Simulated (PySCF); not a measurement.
C$_{2}$H$_{9}$BGe (SMILES C[B](C)[GeH3]), singlet, at a GFN2-xTB geometry; PySCF with HF/6-31G, SS(V)PE(dimethylsulfoxide).

Here is a job for PySCF.
```python
from pyscf import gto, scf, solvent

mol = gto.M(
    atom='''
B    -0.923183    0.159788    0.346256
Ge    0.950468   -0.156715   -0.350325
H     1.275498   -1.576846   -0.706287
H     1.344996    0.590481   -1.589213
H     2.058497    0.173773    0.604765
C    -1.408289   -0.605245    1.625862
H    -1.674272   -1.622456    1.328000
H    -2.287279   -0.179882    2.106738
H    -0.626077   -0.715243    2.377043
C    -1.866947    1.149775   -0.418354
H    -2.895023    1.181407   -0.062880
H    -1.882850    0.936838   -1.488435
H    -1.461141    2.160698   -0.335652
''',
    basis='6-31g',
    charge=0,
    spin=0,
    verbose=4,
)

mf = scf.RHF(mol)
mf = mf.PCM()
mf.with_solvent.method = 'SS(V)PE'
mf.with_solvent.eps = 46.826
mf.kernel()
```

Task: What does PySCF print? Leave out banner, timings and long lists.

Result: 
```
PySCF version 2.14.0

[INPUT] verbose = 4
[INPUT] num. atoms = 13
[INPUT] num. electrons = 58
[INPUT] charge = 0
[INPUT] spin (= nelec alpha-beta = 2S) = 0
[INPUT] symmetry False subgroup None
[INPUT] Mole.unit = angstrom
[INPUT] Symbol           X                Y                Z      unit          X                Y                Z       unit  Magmom
[...]
nuclear repulsion = 241.240982052136
number of shells = 44
number of NR pGTOs = 192
number of NR cGTOs = 72
basis = 6-31g
ecp = {}

******** <class 'pyscf.solvent._attach_solvent.PCMRHF'> ********
method = PCMRHF
initial guess = minao
damping factor = 0
level_shift factor = 0
DIIS = <class 'pyscf.scf.diis.CDIIS'>
diis_start_cycle = 1
diis_space = 8
diis_damp = 0
SCF conv_tol = 1e-09
SCF conv_tol_grad = None
SCF max_cycles = 50
direct_scf = True
direct_scf_tol = 1e-13
******** <class 'pyscf.solvent.pcm.PCM'> (In testing) ********

WARN: PCM is an experimental feature. It is still in testing.
Features and APIs may be changed in the future.

lebedev_order = 29 (302 grids per sphere)
eps = 46.826
frozen = False
Set gradient conv threshold to 3.16228e-05
Initial guess from minao.
PCM E_diel = -0.000627685219583394
Solvent Energy = -0.000627685219583394
init E= -2180.35571241526
[...]
PCM E_diel = -0.00288853925948221
Solvent Energy = -0.00288853925948221
cycle= 1 E= -2180.58582593677  delta_E= -0.23  |g|= 0.276  |ddm|= 2.85
[...]
PCM E_diel = -0.00297707189491208
Solvent Energy = -0.00297707189491208
cycle= 2 E= -2180.62063499712  delta_E= -0.0348  |g|= 0.0716  |ddm|= 0.48
[...]
PCM E_diel = -0.00324558782947153
Solvent Energy = -0.00324558782947153
cycle= 3 E= -2180.62357417462  delta_E= -0.00294  |g|= 0.0216  |ddm|= 0.18
[...]
PCM E_diel = -0.00325357784496267
Solvent Energy = -0.00325357784496267
cycle= 4 E= -2180.62370606097  delta_E= -0.000132  |g|= 0.00486  |ddm|= 0.035
[...]
PCM E_diel = -0.00325248634147803
Solvent Energy = -0.00325248634147803
cycle= 5 E= -2180.62371810146  delta_E= -1.2e-05  |g|= 0.00126  |ddm|= 0.0145
[...]
PCM E_diel = -0.00325536030248512
Solvent Energy = -0.00325536030248512
cycle= 6 E= -2180.62371897398  delta_E= -8.73e-07  |g|= 0.000277  |ddm|= 0.00354
[...]
PCM E_diel = -0.00325464390021763
Solvent Energy = -0.00325464390021763
cycle= 7 E= -2180.62371903995  delta_E= -6.6e-08  |g|= 7.23e-05  |ddm|= 0.00104
[...]
PCM E_diel = -0.00325398892084444
Solvent Energy = -0.00325398892084444
cycle= 8 E= -2180.62371904333  delta_E= -3.38e-09  |g|= 1.66e-05  |ddm|= 0.000237
[...]
PCM E_diel = -0.00325382486203893
Solvent Energy = -0.00325382486203893
cycle= 9 E= -2180.62371904353  delta_E= -2.01e-10  |g|= 5.12e-06  |ddm|= 5.42e-05
[...]
PCM E_diel = -0.00325377324803525
Solvent Energy = -0.00325377324803525
Extra cycle  E= -2180.62371904356  delta_E= -2.91e-11  |g|= 2.53e-06  |ddm|= 1.35e-05
converged SCF energy = -2180.62371904356
```
